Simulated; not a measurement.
Results of a calculation; reference values are marked as such.
Species: At9+. Configuration: [Xe] 4f14 5d8 (the NIST ground configuration).

Level of theory: non-relativistic Kohn-Sham, LDA (Slater exchange, Perdew-Wang correlation), spin-unpolarised, spherical densities, point nucleus; relativity is left out, which matters for an element this heavy (a radial shooting solver on a logarithmic mesh with Libxc functionals).

Energy parts (hartree):
part                       energy
total                 -21240.2561
kinetic                21233.9983
electron-nucleus      -50142.7824
Hartree                 8038.7871
exchange-correlation    -370.2590

Orbitals (lengths in bohr, moments of r in powers of bohr; <r^-3> diverges for s and p1/2):
| orbital | occ. | eigenvalue (hartree) | <r^-3> | <r^2> |
|---|---|---|---|---|
| 1s | 2 | -3132.250 | - | 0.0004237 |
| 2s | 2 | -536.6556 | - | 0.006549 |
| 2p | 6 | -517.8864 | 21940 | 0.004818 |
| 3s | 2 | -133.8351 | - | 0.04002 |
| 3p | 6 | -124.7970 | 4870 | 0.03666 |
| 3d | 10 | -107.8687 | 877.2 | 0.02798 |
| 4s | 2 | -34.56793 | - | 0.1861 |
| 4p | 6 | -30.53629 | 1201 | 0.1887 |
| 4d | 10 | -23.05249 | 195.1 | 0.1925 |
| 4f | 14 | -12.81767 | 46.68 | 0.1968 |
| 5s | 2 | -10.03459 | - | 0.8371 |
| 5p | 6 | -8.57626 | 259.9 | 0.9310 |
| 5d | 8 | -6.08524 | 33.92 | 1.214 |

The highest occupied level is 5d at -165.59 eV. The density falls to 0.001 e/bohr^3 at r = 2.40 bohr. Summed over all electrons, <r^2> = 23.78 bohr^2, which gives a Langevin (diamagnetic) susceptibility term of -18.8 x 10^-6 cm^3/mol. For comparison, the ionisation energy in NIST's Atomic Spectra Database is 169 eV (theoretical). In exact Kohn-Sham theory the highest level is minus the ionisation energy, but local and semilocal functionals leave it too shallow, through self-interaction and a potential that decays too fast; potentials with the right tail come closer.

Beside tabulated values, note that spin-unpolarised runs miss the spin-polarisation part of the exchange energy of open shells.

Time and hardware: the run behind this took 0.11 s of wall time on one thread (processor not recorded).
